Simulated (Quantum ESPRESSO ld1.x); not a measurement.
The run below uses ld1.x (Quantum ESPRESSO 7.5).

```
 &input
    zed=88.0,
    iswitch=1,
    rel=1,
    dft='PZ',
    config='[Xe] 4f14 5d4 6s2',
    verbosity='high',
    prefix='ld1',
    max_out_wfc=37,
    file_charge='ld1.rho',
 /
```

Command: `OMP_NUM_THREADS=1 ld1.x < ld1.in > ld1.out`

Output:

```
     Program LD1 v.7.5 starts

     --------------------------- All-electron run ----------------------------

     scalar relativistic calculation

     atomic number is 88.00
     dft =PZ   lsd =0 sic =0 latt =0  beta=0.20 tr2=1.0E-14
     Exchange-correlation= PZ
                           (   1   1   0   0   0   0   0)
     mesh =2137 r(mesh) = 100.55081 a.u. xmin = -8.00 dx = 0.00800
     1 Ry =  13.60569312 eV, c = 137.03599908

     n l     nl                  e(Ry)          e(Ha)          e(eV)
     1 0     1S 1( 2.00)   -7675.744678297   -3837.872339149-104433.8265834
     2 0     2S 1( 2.00)   -1426.801097233    -713.400548616 -19412.6178765
     2 1     2P 1( 6.00)   -1205.217966720    -602.608983360 -16397.8258015
     3 0     3S 1( 2.00)    -368.401868278    -184.200934139  -5012.3627657
     3 1     3P 1( 6.00)    -306.182203371    -153.091101685  -4165.8210988
     4 0     4S 1( 2.00)    -104.630331280     -52.315165640  -1423.5681788
     4 1     4P 1( 6.00)     -84.236341259     -42.118170630  -1146.0938090
     3 2     3D 1(10.00)    -248.594093278    -124.297046639  -3382.2949453
     5 0     5S 1( 2.00)     -35.893232487     -17.946616243   -488.3523064
     5 1     5P 1( 6.00)     -29.433808609     -14.716904305   -400.4673674
     4 2     4D 1(10.00)     -62.513479175     -31.256739588   -850.5392137
     4 3     4F 1(14.00)     -39.019602017     -19.509801008   -530.8887308
     5 2     5D 1( 4.00)     -22.161333806     -11.080666903   -301.5203070
     6 0     6S 1( 2.00)     -16.992745312      -8.496372656   -231.1980780

     final scf error:  9.5E-15 reached in  25 iterations

     Etot =  -49792.746397 Ry,  -24896.373198 Ha, -677464.827226 eV

     Ekin =   57619.737825 Ry,   28809.868913 Ha,  783956.470675 eV
     Encl = -123896.621607 Ry,  -61948.310804 Ha,-1685699.412567 eV
     Eh   =   17310.733280 Ry,    8655.366640 Ha,  235524.524740 eV
     Exc  =    -826.595894 Ry,    -413.297947 Ha,  -11246.410075 eV

     normalization and overlap integrals

     s(1S/1S) =  1.000000  <r> =   0.0146  <r2> =    0.0003  r(max) =   0.0088
     s(1S/2S) = -0.048486
     s(1S/3S) = -0.021243
     s(1S/4S) = -0.010730
     s(1S/5S) = -0.005408
     s(1S/6S) = -0.003054
     s(2S/2S) =  1.000000  <r> =   0.0612  <r2> =    0.0045  r(max) =   0.0515
     s(2S/3S) = -0.013886
     s(2S/4S) = -0.006672
     s(2S/5S) = -0.003324
     s(2S/6S) = -0.001871
     s(2P/2P) =  1.000000  <r> =   0.0564  <r2> =    0.0039  r(max) =   0.0436
     s(2P/3P) = -0.010596
     s(2P/4P) = -0.004847
     s(2P/5P) = -0.002345
     s(3S/3S) =  1.000000  <r> =   0.1578  <r2> =    0.0285  r(max) =   0.1458
     s(3S/4S) = -0.004932
     s(3S/5S) = -0.002363
     s(3S/6S) = -0.001317
     s(3P/3P) =  1.000000  <r> =   0.1611  <r2> =    0.0301  r(max) =   0.1482
     s(3P/4P) = -0.004083
     s(3P/5P) = -0.001900
     s(4S/4S) =  1.000000  <r> =   0.3435  <r2> =    0.1331  r(max) =   0.3245
     s(4S/5S) = -0.001710
     s(4S/6S) = -0.000926
     s(4P/4P) =  1.000000  <r> =   0.3681  <r2> =    0.1538  r(max) =   0.3460
     s(4P/5P) = -0.001403
     s(3D/3D) =  1.000000  <r> =   0.1462  <r2> =    0.0250  r(max) =   0.1204
     s(3D/4D) = -0.003004
     s(3D/5D) = -0.001289
     s(5S/5S) =  1.000000  <r> =   0.7116  <r2> =    0.5646  r(max) =   0.6775
     s(5S/6S) = -0.000611
     s(5P/5P) =  1.000000  <r> =   0.7880  <r2> =    0.6941  r(max) =   0.7458
     s(4D/4D) =  1.000000  <r> =   0.3829  <r2> =    0.1687  r(max) =   0.3488
     s(4D/5D) = -0.001057
     s(4F/4F) =  1.000000  <r> =   0.3838  <r2> =    0.1730  r(max) =   0.3069
     s(5D/5D) =  1.000000  <r> =   0.8949  <r2> =    0.9005  r(max) =   0.8342
     s(6S/6S) =  1.000000  <r> =   1.3327  <r2> =    1.9671  r(max) =   1.3161

     ------------------------ End of All-electron run ------------------------
```

Run on one thread of a shared host, so times are rough (Intel(R) Xeon(R) Processor @ 2.60GHz): 0.73 s of CPU time, 0.77 s wall, 25 iterations on 2137 mesh points.
